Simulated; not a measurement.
Someone proposes this structure and relaxes it. SnH(CH3), start shape: bent 150.

```xyz
6

Sn     1.3440     0.0000    -0.5144
H      3.0711     0.0000    -0.0516
C     -0.8402     0.0000     0.0709
H     -1.4576     0.0000    -0.8274
H     -1.0587    -0.8898     0.6613
H     -1.0587     0.8898     0.6613
```
Charge 0, spin multiplicity 1.

Q: What does the optimisation end at, by PBE/def2-TZVP with def2 ECPs, restricted?

A: After 10 energy evaluations the energy has fallen by 37.3 kcal/mol and the intended bonds are there, in a shape that is bent, 92°. The end point (Cs): minimum.

Final geometry:
```xyz
6

Sn     1.2813     0.0000    -1.0947
H      2.2208     0.0000     0.4390
C     -0.6371     0.0000     0.0049
H     -1.5031     0.0000    -0.6681
H     -0.6809    -0.8847     0.6595
H     -0.6809     0.8847     0.6595
```

Bonds are judged by distance (1.2 times the sum of covalent radii, 1.32 for bridging hydrogen, 1.5 where pieces are held stiffly; atoms across a flat four-ring of two O, N, S or halogen bridges, and doubly bridged s-block atoms, are not joined).

The first relaxation and Hessian took around 60 core-seconds (rough).
